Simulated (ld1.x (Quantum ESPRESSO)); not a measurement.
**Building the TM potential for Po (Z = 84) (PBE, fully relativistic).**

Input for ld1.x (Quantum ESPRESSO) 7.5:

```
&input
   title='Po', zed=84., rel=2, dft='PBE', iswitch=3,
   config='[Xe] 4f14 5d10 6s2 6p4', rel_dist='average',
   nld=5, rlderiv=1.55, eminld=-15.0, emaxld=5.0, deld=0.04
 /
 &inputp
   pseudotype=2, tm=.true., lloc=-2, rcloc=0.65,
   nlcc=.true., rcore=0.35,
   file_pseudopw='Po.UPF', file_wfcaegen='ae.wfc', file_wfcncgen='nc.wfc', file_beta='beta', file_chi='chi'
 /
3
5S  1  0   2.00   0.00  0.75  0.75  0.0
5P  2  1   6.00   0.00  1.40  1.40  0.0
5D  3  2  10.00   0.00  1.30  1.30  0.0
 &test
   configts(1)='5s2 5p6 5d10 6s2 6p4'
 /
```

Command:

```bash
ld1.x < Po.in > Po.out
```

Output (shortened: banner, matrices, multipoles, cross overlaps and the repeated all-electron block are left out):

```
[... start of the log left out ...]
     R is outside the sphere for l=    1 j= 1.50
     R is outside the sphere for l=    2 j= 1.50
     R is outside the sphere for l=    2 j= 2.50

     ---------------------- Testing the pseudopotential ----------------------

     Po
     dirac relativistic calculation

     atomic number is 84.00   valence charge is 24.00
     dft =PBE   lsd =0 sic =0 latt =0  beta=0.20 tr2=1.0E-14
     mesh =1283 r(mesh) =  98.90732 xmin = -7.00 dx = 0.01250

     n l  j  nl             e AE (Ry)       e PS (Ry)    De AE-PS (Ry)
     1 0 0.5 5S   1( 2.00)      -12.58418       -9.83065       -2.75353  !
     2 1 0.5 5P   1( 2.00)       -9.25461       -6.50540       -2.74920  !
     2 1 1.5 5P   1( 4.00)       -7.26059       -4.55670       -2.70389  !
     3 2 1.5 5D   1( 4.00)       -2.57898       -0.00000       -2.57898  !
     3 2 2.5 5D   1( 6.00)       -2.32623       -0.00000       -2.32623  !
     2 0 0.5 6S   1( 2.00)       -1.23504       -1.23504        0.00000
     3 1 0.5 6P   1( 1.33)       -0.54429       -0.00000       -0.54429  !
     3 1 1.5 6P   1( 2.67)       -0.36647       -0.00000       -0.36647  !

     eps = 2.7E-02  iter =201

     Etot =  -44495.514322 Ry,  -22247.757161 Ha, -605392.313208 eV
     Etotps =  -621.805902 Ry,    -310.902951 Ha,   -8460.100280 eV

     Ekin =     149.084092 Ry,      74.542046 Ha,    2028.392409 eV
     Encl =    -999.464242 Ry,    -499.732121 Ha,  -13598.403763 eV
     Ehrt =     365.728212 Ry,     182.864106 Ha,    4975.985814 eV
     Ecxc =    -259.742396 Ry,    -129.871198 Ha,   -3533.975331 eV
     (Ecc =    -210.331091 Ry,    -105.165546 Ha,   -2861.700280 eV)
     Epseu=     122.588432 Ry,      61.294216 Ha,    1667.900591 eV

     ---------------------- End of pseudopotential test ----------------------
```

The run took about 6.4 s on one core of a shared server CPU.
